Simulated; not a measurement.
Reactions of H5SbSi (`[SiH3][SbH2]`).

Gas-phase electronic energies from the program, PBE0-D4/def2-TZVP geometries. CCSD(T)/CBS is the MP2 limit (def2-TZVPP, def2-QZVPP) plus CCSD(T) − MP2 in def2-TZVPP, frozen cores. This one scheme is used for every species, atoms too. Open shells (•) are unrestricted, without spin–orbit coupling. Spin–orbit coupling would lower the free atoms: a little for Si. Elements past krypton have def2 core potentials. For Ge, Sb outer-core shells are correlated without core-valence functions, so the limit isn't a true one: a few kJ/mol of doubt a bond, and 10 to 20 or more in all where bonds break to atoms. Scalar relativity is left out up to krypton. Each species was taken in one conformer, which may not be the lowest.

(1) Order these by ΔE at CCSD(T)/CBS, lowest first. (Best estimate.)
A. `[SiH3][SbH2]` + `N[SiH]1CN1` → `N[SiH2][SbH2]` + `C1N[SiH2]1`
B. `[SiH3][SbH2]` + `C[SiH]([SiH3])[SiH3]` → `C[SiH]([SiH3])[SbH2]` + disilane
C. `[SiH3][SbH2]` + `C#CO` → `C#C[O][SbH2]` + SiH₄
D. `[SiH3][SbH2]` + `[CH3][AlH][BH]O` → `[CH3][AlH][SiH2][SbH2]` + `BO`
E. `[SiH3][SbH2]` → stibine + `[SiH2]`
F. `[SiH3][SbH2]` → 5 H• + Sb• + Si•
G. `[SiH3][SbH2]` + `O[SiH](Cl)[GeH3]` → `[SiH3][SbH][Cl]` + `O[SiH2][GeH3]`
H. `[SiH3][SbH2]` + `O[BH][AlH2]` → `[AlH2][BH]O[SiH3]` + stibine

Largest T1 diagnostic: 0.015, for `C#C[O][SbH2]`.

## Answers

(1) D (-77.6 kJ/mol), H (-43.6 kJ/mol), B (-6.2 kJ/mol), C (+16.9 kJ/mol), A (+25.4 kJ/mol), G (+50.3 kJ/mol), E (+273.1 kJ/mol), F (+1749.4 kJ/mol).

Wall-clock times of runs on species here (3 to 14 atoms): PBE0-D4/def2-TZVPP single point (20 runs), 0.25 to 8 s each; MP2/def2-QZVPP single point (14 runs), 3.4 to 54 s each; PBE0-D4/def2-TZVP relaxation (20 runs), 1.3 s to 4.4 min each; PBE0-D4/def2-TZVP vibrational analysis (19 runs), 0.9 s to 5.2 min each. They ran on 2 to 4 threads of various AMD EPYC, Arm Neoverse and Intel Xeon processors (where recorded). Some hosts were shared with other jobs. The program was a development build.
